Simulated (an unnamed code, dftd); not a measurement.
Species: GeH₃Te, charge 0, doublet. GeH3Te (SMILES [GeH2][TeH], doublet).
B3LYP-D3(BJ)/def2-TZVP minimum from the unnamed code:
```xyz
5

Te    -0.0328     0.7698     0.6641
H     -0.1967     1.8674    -0.5739
Ge     0.0983    -1.1998    -0.9937
H     -0.1965    -2.4545    -0.1241
H     -1.0459    -1.0478    -2.0372
```
Charge 0, spin multiplicity 2.

Quantity: atomisation energy (electronic, to ground-state atoms), in kJ/mol. Radicals and triplets start from unrestricted determinants; spin-orbit coupling is neglected. Cores are frozen in correlated methods (noble-gas shells, and filled d and f shells in the p block). Past Kr the def2 sets carry scalar-relativistic core potentials. CBS(X,Y): correlation extrapolated as X^-3, Hartree-Fock from the larger set. A bracket is a step between two methods taken in the basis named. For partners of very few electrons the exact lower level stands in for a higher one. Spin-orbit terms, left out, reach several kcal/mol for Br and I, and more for heavier atoms.

| level | program | atomisation energy (kJ/mol) | difference against the last row |
|---|---|---|---|
| r2SCAN/def2-TZVPD | unnamed code | 1082.8 | 15.8 |
| CAM-B3LYP-D4/def2-TZVPD | unnamed code + dftd4 | 1067.0 | 0.0 |
| CCSD/def2-SVP | unnamed code | 952.5 | -114.5 |
| CCSD(T)/def2-QZVPP | unnamed code | 1050.4 | -16.6 |
| CCSDT(Q)/def2-SVP | unnamed code | 967.3 | -99.7 |
| CCSDT(Q)/def2-TZVPP | unnamed code | 1031.8 | -35.2 |
| CCSD(T)/CBS(def2-TZVPP,def2-QZVPP) + [CCSDT(Q) - CCSD(T)]/def2-TZVPP | unnamed code | 1067.0 | 0.0 |
